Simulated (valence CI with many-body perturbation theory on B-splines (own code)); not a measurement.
Level structure of Rn LVI

Level of theory: configuration interaction combined with many-body perturbation theory (CI+MBPT): three valence electrons over a frozen Dirac-Fock core [Ar] 3d10, radial functions for each j: 11 s, 11 p, 10 d, 8 f, 5 g, 2 h, with the one-electron correlation potential Σ1 (screened to all orders), the two-electron term Σ2, the three-electron term Σ3, Breit, model QED; selected single and double excitations, second order for the rest, scaled by the run's own slope (own B-spline code, finite nucleus).

The last digits are not significant, and no measured levels were compared; by estimate large intervals hold to a few tenths of a per cent, small ones and those within an open d or f shell to about a per cent.

Levels 91 to 135 of 171, with energies above the lowest level, (4s^2 4p1/2) J=1/2. "Leading %" is the weight of the configuration and term that name the level; weights of strongly mixed levels are sums over their largest components and can fall short, so below about 35 % the name and the second component can differ from the true leading terms, or belong to a minority configuration. In the jj column 3d3/2^4 stands for four electrons in 3d with j = 3/2. Lifetimes count E1, E2, E3, M1 and M2 decay at the calculated energies, and are blank where another channel may lead or the interval is too uncertain; long ones can be off by a factor of two.

```
No.  Configuration  Term     J  E (× 10³ cm⁻¹)  Leading %      g  Lifetime  Second component                 Leading jj
 91       4s 4p 4f    2D   3/2          8384.1         58  0.808    389 fs  19 % 4s 4p 4f 4F      4s 4p3/2 4f5/2 (76 %)
 92       4s 4p 4f    2F   7/2          8404.4         36  1.061    376 fs  24 % 4s 4p 4f 2G      4s 4p3/2 4f5/2 (51 %)
 93       4s 4p 4f    2D   3/2          8404.8         84  0.869   1.01 ps     9 % 4s 4d2 2P      4s 4p3/2 4f7/2 (69 %)
 94       4s 4p 4f    2G   7/2          8445.8         35  1.066    453 fs    29 % 4s 4d2 2F      4s 4p3/2 4f7/2 (47 %)
 95       4s 4p 4f    2G   9/2          8454.4         80  1.125    484 fs  11 % 4s 4p 4f 4G      4s 4p3/2 4f7/2 (90 %)
 96       4s 4p 4f    2D   5/2          8473.2         49  1.226    459 fs    16 % 4s 4d2 4P      4s 4p3/2 4f7/2 (65 %)
 97         4s 4d2    4F   9/2          8549.5         35  1.207    549 fs    34 % 4s 4d2 2G          4s 4d5/2^2 (63 %)
 98         4s 4d2    2D   5/2          8580.5         38  1.244    529 fs  27 % 4s 4p 4f 2D          4s 4d5/2^2 (62 %)
 99         4s 4d2    2P   3/2          8626.3         45  1.065    660 fs    36 % 4s 4d2 2D          4s 4d5/2^2 (86 %)
100         4s 4d2    2F   7/2          8650.3         41  1.063    500 fs    22 % 4s 4d2 2G          4s 4d5/2^2 (67 %)
101         4s 4d2    2S   1/2          8658.8         65  1.837    708 fs    16 % 4s 4d2 2P          4s 4d5/2^2 (94 %)
102         4p 4d2   4G°   5/2          8681.3         52  0.743    995 fs   35 % 4p 4d2 2F°       4p1/2 4d3/2^2 (98 %)
103         4p 4d2   2P°   1/2          8856.7         45  0.648    380 fs   39 % 4p 4d2 4D°       4p1/2 4d3/2^2 (98 %)
104         4p 4d2   2D°   3/2          8886.7         40  0.775    195 fs   36 % 4p 4d2 4F°       4p1/2 4d3/2^2 (98 %)
105         4p2 4d    2D   3/2          9020.4         34  1.142    171 fs    25 % 4p2 4d 4P       4p3/2^2 4d3/2 (98 %)
106         4p2 4d    4P   1/2          9064.3         45  1.605    170 fs    28 % 4p2 4d 2P       4p3/2^2 4d3/2 (95 %)
107         4p2 4d    4D   5/2          9067.1         26  1.180    170 fs    21 % 4p2 4d 2F       4p3/2^2 4d3/2 (91 %)
108         4p 4d2   4G°   7/2          9073.5         50  1.010   1.92 ps   12 % 4p 4d2 2G°   4p1/2 4d3/2 4d5/2 (90 %)
109         4p 4d2   2D°   5/2          9093.1         23  1.043   1.45 ps   18 % 4p 4d2 4F°   4p1/2 4d3/2 4d5/2 (92 %)
110         4p 4d2   2H°   9/2          9098.4         46  0.996   2.47 ps   24 % 4p 4d2 2G°   4p1/2 4d3/2 4d5/2 (79 %)
111         4p2 4d    2F   7/2          9111.1         46  1.102    161 fs    25 % 4p2 4d 2G       4p3/2^2 4d3/2 (93 %)
112         4p 4d2   4D°   3/2          9122.4         39  1.139   1.36 ps   21 % 4p 4d2 2D°   4p1/2 4d3/2 4d5/2 (95 %)
113         4p 4d2   4P°   1/2          9140.9         50  1.775   1.31 ps   28 % 4p 4d2 4D°  4p1/2 4d3/2 4d5/2 (100 %)
114         4p2 4d    2D   3/2          9172.6         66  0.874    173 fs    11 % 4p2 4d 4D       4p3/2^2 4d3/2 (94 %)
115         4p 4d2   2F°   7/2          9233.6         24  1.071    353 fs   20 % 4p 4d2 2G°   4p1/2 4d3/2 4d5/2 (66 %)
116         4p 4d2   4F°   5/2          9244.5         14  1.100    316 fs   14 % 4p 4d2 4D°   4p1/2 4d3/2 4d5/2 (76 %)
117         4p2 4f   2G°   7/2          9275.1         59  0.925    552 fs   32 % 4p2 4f 4G°   4p1/2 4p3/2 4f5/2 (91 %)
118         4p2 4f   4G°   5/2          9291.7         44  0.894    448 fs   25 % 4p2 4f 2D°   4p1/2 4p3/2 4f5/2 (93 %)
119         4p 4d2   4D°   3/2          9292.6         23  1.114    301 fs   17 % 4p 4d2 2P°   4p1/2 4d3/2 4d5/2 (68 %)
120         4p2 4f   4F°   3/2          9320.0         58  0.711    380 fs   13 % 4p2 4f 2D°   4p1/2 4p3/2 4f5/2 (76 %)
121         4p2 4d    2F   7/2          9329.7         52  1.232    288 fs    36 % 4p2 4d 4D       4p3/2^2 4d5/2 (96 %)
122         4p2 4d    4F   9/2          9331.2         61  1.241    298 fs    37 % 4p2 4d 2G       4p3/2^2 4d5/2 (98 %)
123         4p2 4f   4G°   9/2          9344.2         30  1.059    637 fs   27 % 4p2 4f 2H°   4p1/2 4p3/2 4f5/2 (61 %)
124         4p2 4f   2F°   5/2          9350.3         44  1.008    465 fs   15 % 4p2 4f 4F°   4p1/2 4p3/2 4f5/2 (72 %)
125         4p2 4f   4D°   7/2          9363.6         48  1.226    582 fs   16 % 4p2 4f 4G°   4p1/2 4p3/2 4f7/2 (72 %)
126         4p2 4f   2D°   3/2          9375.1         44  1.021    543 fs   29 % 4p2 4f 4D°   4p1/2 4p3/2 4f5/2 (86 %)
127         4p2 4f   2P°   1/2          9389.5         60  0.420    599 fs   36 % 4p2 4f 4D°   4p1/2 4p3/2 4f5/2 (96 %)
128         4p2 4d    2P   1/2          9389.9         54  1.259    266 fs    28 % 4p2 4d 2S       4p3/2^2 4d5/2 (96 %)
129         4p2 4f   4F°   9/2          9399.8         43  1.221    563 fs   32 % 4p2 4f 4G°   4p1/2 4p3/2 4f7/2 (92 %)
130         4p2 4f   2D°   5/2          9420.5         47  1.233    553 fs   38 % 4p2 4f 4D°   4p1/2 4p3/2 4f7/2 (90 %)
131         4p2 4f   2G°   9/2          9421.4         42  1.114    922 fs   17 % 4p2 4f 2H°   4p1/2 4p3/2 4f7/2 (60 %)
132         4p2 4f   2H°  11/2          9422.5         62  1.146    795 fs   34 % 4p2 4f 4G°   4p1/2 4p3/2 4f7/2 (96 %)
133         4p2 4f   2F°   7/2          9423.6         55  1.102    668 fs    9 % 4p2 4f 4G°   4p1/2 4p3/2 4f7/2 (81 %)
134         4p 4d2   4D°   7/2          9440.3         22  1.156    414 fs   18 % 4p2 4f 2G°   4p1/2 4p3/2 4f5/2 (37 %)
135         4p2 4d    2D   5/2          9456.8         75  1.202    311 fs    16 % 4p2 4d 4D       4p3/2^2 4d5/2 (99 %)
```

Where two levels of one J and parity lie close, their mixing, g and order are uncertain.

The calculation behind this took 98 s (wall time) on one thread of Arm Neoverse V1. The host was shared, so the time is rough.
